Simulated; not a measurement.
Values are calculated unless marked as measured or tabulated.
Spin polarisation of the 6d3 shell in the seaborgium ion Sg2+. Start: [Rn] 5f14 6d(up 1.5, down 1.5) 7s(up 0.5, down 0.5); electrons of 6d are moved from spin down to spin up, other shells keep equal spins. Level of theory: scalar-relativistic Kohn-Sham, PBE, spin-polarised, spherical densities, finite nucleus; Fermi nuclear charge, rms radius of each element as measured or else 0.836 A^(1/3) + 0.57 fm (a radial shooting solver on a logarithmic mesh with Libxc functionals).

| moment (Bohr magnetons) | E - E(0) (eV) | e(6d up) (eV) | e(6d down) (eV) | 7s down minus up (eV) | 5f down minus up (eV) |
|---|---|---|---|---|---|
| 0 | 0.000 | -20.144 | -20.144 | 0.000 | 0.000 |
| 0.75 | -0.093 | -20.382 | -19.884 | 0.436 | 0.087 |
| 1.5 | -0.373 | -20.598 | -19.602 | 0.872 | 0.174 |
| 2.25 | -0.840 | -20.793 | -19.298 | 1.309 | 0.262 |
| 3 | -1.494 | -20.967 | -18.975 | 1.739 | 0.351 |

At moment 3 the spin-polarisation energy is -1.494 eV and the 6d exchange splitting 1.992 eV, that is 0.664 eV per Bohr magneton; E = -I m^2/4 would give I = 0.664 eV.

Run times: 5 timed runs behind this needed 0.41 to 0.43 s of wall time each (median 0.42 s), on one thread (processor not recorded).
